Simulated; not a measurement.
Polarisability of the hassium ion Hs2+, [Rn] 5f14 6d5 7s1, at imaginary frequency. Method: scalar-relativistic Kohn-Sham, LB94 model potential, spin-polarised, spherical densities, finite nucleus; open shells are filled with parallel spins first (spin-orbit coupling, left out, can overturn this in heavy ions); Fermi nuclear charge, rms radius 5.97 fm (estimated from 0.836 A^(1/3) + 0.57 fm); computed with a radial shooting solver on a logarithmic mesh with Libxc functionals. Response by self-consistent Sternheimer equations with the Hartree and adiabatic LDA kernel, the relativistic mass of each level held fixed and spin-orbit coupling left out.

| w (hartree) | alpha1(iw) (bohr^3) |
|---|---|
| 0.00266 | 17.11 |
| 0.0143 | 17.10 |
| 0.0360 | 17.03 |
| 0.0697 | 16.81 |
| 0.118 | 16.29 |
| 0.186 | 15.26 |
| 0.280 | 13.59 |
| 0.413 | 11.33 |
| 0.605 | 8.810 |
| 0.892 | 6.375 |
| 1.35 | 4.256 |
| 2.12 | 2.565 |
| 3.59 | 1.337 |
| 6.94 | 0.5421 |
| 17.5 | 0.1263 |

Static values: alpha1 = 17.11 bohr^3 (2.536 angstrom^3; uncoupled 29.57). C6 = 148.8, triple-dipole C9 = 1719 atomic units. One-pole (London) frequency 4 C6 / (3 alpha1^2) = 0.678 hartree, against 1.106 for minus the highest occupied eigenvalue.

Cost: the calculation behind this took 2.1 s (wall time) on one thread (processor not recorded).
